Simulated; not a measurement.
System: 3,3-dichloroprop-2-enylsilane, C3H6Cl2Si (charge 0, singlet). 
Geometry from a B3LYP-D3(BJ)/def2-TZVP optimisation:
```xyz
12

Si     2.6699    -0.0707     0.7293
C      1.5428    -0.6103    -0.6976
C      0.3939     0.3238    -0.8611
C     -0.8158     0.1741    -0.3326
Cl    -2.0784     1.3425    -0.5455
Cl    -1.2689    -1.1973     0.6261
H      3.1673     1.3017     0.4749
H      1.9080    -0.0827     1.9971
H      3.8259    -0.9933     0.8334
H      2.1392    -0.6342    -1.6127
H      1.2022    -1.6270    -0.4965
H      0.5602     1.2312    -1.4291
```

Basis-set convergence of Hartree-Fock and CCSD(T) correlation energies (hartree) with the program. Cores are frozen in the correlated levels unless marked. No spin-orbit coupling. No relativistic terms.

```
basis        functions        E(HF)  E(corr, CCSD(T))
-----------  ---------  -----------  ----------------
cc-pV(D+d)Z        141  -1325.02012          -0.88858
cc-pV(T+d)Z        291  -1325.09447          -1.11633
cc-pV(Q+d)Z        537  -1325.11260          -1.19084
```

Extrapolating the two largest sets (X = 3 and 4) as X^-3: E(corr) = (64·(-1.19084) - 27·(-1.11633))/37 = -1.2452 Eh, an estimate of the basis-set limit. The largest set recovers 95.6 % of it, the smallest 71.4 %.
